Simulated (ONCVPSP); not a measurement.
# Which change was made? (U, ONCV)

uranium (U), optimised norm-conserving Vanderbilt (ONCV), made with ONCVPSP 4.0.1 (LDA (Perdew-Wang 92), scalar-relativistic). Core [Xe] 4f14, reference 5d10 5f2.5 6s2 6p6 6d1.5 7s2. Waves: 6s+7s: rc 2.65 bohr, ncon 4, nbas 8, qcut 5.5 1/bohr, 2 projectors; 6p: rc 2.70 bohr, ncon 4, nbas 9, qcut 5.7 1/bohr, 2 projectors, debl 1.3 Ha; 5d+6d: rc 1.55 bohr, ncon 4, nbas 8, qcut 12.2 1/bohr, 3 projectors, debl 2.3 Ha; 5f: rc 1.25 bohr, ncon 4, nbas 9, qcut 9.3 1/bohr, 3 projectors, debl 0.6 Ha. Local part: polynomial inside 1.05 bohr (lpopt 5, dvloc0 0 Ha). Core correction: polynomial model core, fcfact 0.55.

Cutoffs, loose and tight: the cutoffs (Ha) at which the residual kinetic energy of the hardest occupied pseudo-wave falls to 1 and 0.1 mHa per electron. They do not see the model core or the augmentation charge, which bear on the density cutoff. Test errors are all-electron minus pseudo excitation energies from the reference, over the configurations 5d10 5f3 6s2 6p6 6d1 7s2; 5d10 5f3 6s2 6p6 6d1 7s1; 5d10 5f3 6s2 6p6 6d1 7s0; 5d10 5f3 6s2 6p6 6d0 7s2; variants that change the core or the reference have their own tests.

The base gives: outcome: generated; cutoff, loose: 69 Ha; cutoff, tight: 211 Ha; bound ghosts: s, p; GHOST(+) flags above zero: f; largest test error (meV): -24.

Task: After one change the result is: outcome: generated; cutoff, loose: 119 Ha; cutoff, tight: 250 Ha; bound ghosts: s, p, f; GHOST(+) flags above zero: s, f; largest test error (meV): -25. Which change was it?
A. all radii but the core radius scaled by about 1.33 (s 3.52, p 3.58, d 2.06, f 1.66 bohr); local potential polynomial inside 1.40 bohr (lpopt 5, dvloc0 0 Ha)
B. all radii but the core radius scaled by about 0.93 (s 2.46, p 2.50, d 1.44, f 1.16 bohr); local potential polynomial inside 0.98 bohr (lpopt 5, dvloc0 0 Ha)
C. all radii but the core radius scaled by about 0.84 (s 2.24, p 2.28, d 1.30, f 1.06 bohr); local potential polynomial inside 0.88 bohr (lpopt 5, dvloc0 0 Ha)
D. all radii but the core radius scaled by about 1.07 (s 2.84, p 2.90, d 1.66, f 1.34 bohr); local potential polynomial inside 1.12 bohr (lpopt 5, dvloc0 0 Ha)

Result: B. The others give: all radii but the core radius scaled by about 0.84 (s 2.24, p 2.28, d 1.30, f 1.06 bohr); local potential polynomial inside 0.88 bohr (lpopt 5, dvloc0 0 Ha) → outcome: generated; cutoff, loose: 214 Ha; cutoff, tight: 307 Ha; bound ghosts: s, p, f; GHOST(+) flags above zero: s; largest test error (meV): -28 | all radii but the core radius scaled by about 1.07 (s 2.84, p 2.90, d 1.66, f 1.34 bohr); local potential polynomial inside 1.12 bohr (lpopt 5, dvloc0 0 Ha) → outcome: generated; cutoff, loose: 45 Ha; cutoff, tight: 172 Ha; bound ghosts: s, p, f; GHOST(+) flags above zero: none; largest test error (meV): -22 | all radii but the core radius scaled by about 1.33 (s 3.52, p 3.58, d 2.06, f 1.66 bohr); local potential polynomial inside 1.40 bohr (lpopt 5, dvloc0 0 Ha) → outcome: failed: ERROR pspot: first pseudo wave function has node, program will stop.

Timing: 5 timed runs behind this (1 unconverged or failed) lasted 2.6 to 14 s of wall time each (median 12 s), on one thread (processor not recorded).
